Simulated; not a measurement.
Consider the ligand exchange at a Ge–C bond: `C#[C][GeH]([CH3])[F]` + `CC(C)(C)N` → `[CH3][GeH]([F])[NH]C(C)(C)C` + `C#C`.

Gas-phase electronic energies from the program, PBE0-D4/def2-TZVP geometries. CCSD(T)/CBS is the MP2 limit (def2-TZVPP, def2-QZVPP) plus CCSD(T) − MP2 in def2-TZVPP, frozen cores. This one scheme is used for every species. DFT in def2-TZVPP. B3LYP here is the variant with VWN-RPA as its local correlation; programs differ in this. For Ge outer-core shells are correlated without core-valence functions, which leaves a few kJ/mol of doubt a bond. Scalar relativity is left out up to krypton. One conformer a species, not always the lowest.

`C#[C][GeH]([CH3])[F]`:

Cartesian coordinates in Å:
```
C 1.579 1.633 -1.436
C 0.776 0.808 -1.078
Ge -0.507 -0.451 -0.471
C -0.579 -0.519 1.457
F 0.055 -2.009 -1.015
H 2.294 2.355 -1.759
H -1.850 -0.222 -1.176
H -0.907 0.443 1.853
H -1.275 -1.294 1.777
H 0.414 -0.744 1.848
```

`CC(C)(C)N`:

Cartesian coordinates in Å:
```
C -0.222 -0.212 1.480
C -0.113 0.068 -0.013
C -0.528 -1.165 -0.805
C 1.327 0.448 -0.364
N -1.064 1.135 -0.330
H -1.246 -0.485 1.740
H 0.052 0.673 2.062
H 0.446 -1.025 1.775
H -0.476 -0.971 -1.881
H -1.555 -1.444 -0.561
H 0.129 -2.010 -0.587
H 1.419 0.664 -1.433
H 2.028 -0.357 -0.123
H 1.637 1.339 0.189
H -1.017 1.360 -1.318
H -0.817 1.981 0.171
```

`[CH3][GeH]([F])[NH]C(C)(C)C`:

Z-matrix (Å, degrees):
```
C
Ge 1 1.934
H 1 1.091 2 109.9
H 1 1.090 2 109.8 3 -119.3
H 1 1.091 2 110.5 3 120.5
N 2 1.813 1 108.9 3 -56.6
F 2 1.762 1 106.3 3 62.3
H 2 1.534 1 116.0 3 176.6
C 6 1.465 2 125.9 1 169.1
H 6 1.012 2 112.7 1 27.4
C 9 1.529 6 110.8 2 -81.7
C 9 1.526 6 107.8 2 158.1
C 9 1.522 6 109.3 2 39.1
H 11 1.092 9 110.4 6 59.9
H 11 1.094 9 111.2 6 -179.3
H 11 1.094 9 110.5 6 -59.6
H 12 1.092 9 110.5 6 -60.1
H 12 1.093 9 111.0 6 179.1
H 12 1.094 9 110.6 6 59.6
H 13 1.092 9 110.9 6 56.0
H 13 1.092 9 110.0 6 175.9
H 13 1.094 9 111.4 6 -65.1
```

`C#C`:

Cartesian coordinates in Å:
```
C 0.233 0.183 -0.520
C -0.233 -0.183 0.520
H 0.648 0.510 -1.445
H -0.648 -0.510 1.445
```

```
             level  ΔE (eV)
          B3LYP-D4    -0.06
               PBE     0.06
CCSD(T)/def2-TZVPP    -0.04
     MP2/CBS(def2)    -0.08
```

**Question.** What does CCSD(T)/CBS give? (Estimate.)

**Answer.** The program gave: -0.07 eV. The listed levels differ from it by 0.01, 0.13, 0.03, -0.01 eV.

Largest T1 diagnostic among the species: 0.013.

The D4 term adds −0.13 eV with B3LYP and −0.08 eV with PBE0; it sums over pairs of atoms, weighted by their polarisabilities, and B3LYP, whose exchange is more repulsive, gets the larger term. From BLYP to BHLYP (50 % exact exchange), in def2-TZVPP and without D4, ΔE moves by −0.03 eV. At CCSD(T), def2-SVP lies −0.03 eV from the extrapolated value and def2-TZVPP +0.04 eV.

CCSD(T)/CBS has its own doubt, a few kJ/mol and more with outer-core shells, so smaller differences from it don't rank the levels.

Wall times of runs on species here (4 to 22 atoms): PBE0-D4/def2-TZVPP single point (4 runs), 0.4 to 6.5 s each on 2 to 6 threads, plus one NVIDIA H100 GPU for one of the runs; B3LYP-D4/def2-TZVPP single point (4 runs), 0.45 to 11 s each on 2 to 6 threads, plus one NVIDIA H100 GPU for one of the runs; CCSD(T)/def2-QZVPP single point, 10 s on 2 threads; PBE0-D4/def2-TZVP relaxation (4 runs), 2.4 to 34 s each on 2 to 6 threads, plus one NVIDIA H100 GPU for one of the runs; CCSD(T)/def2-TZVPP single point (4 runs), 1.1 s to 10 min each on 2 to 6 threads, plus one NVIDIA H100 GPU for one of the runs; PBE0-D4/def2-TZVP vibrational analysis (3 runs), 6 s to 5.1 min each on 2 to 4 threads. The processor was Arm Neoverse V1 (where recorded). Some hosts and some GPUs were shared, so the times are rough. The program was a development build.
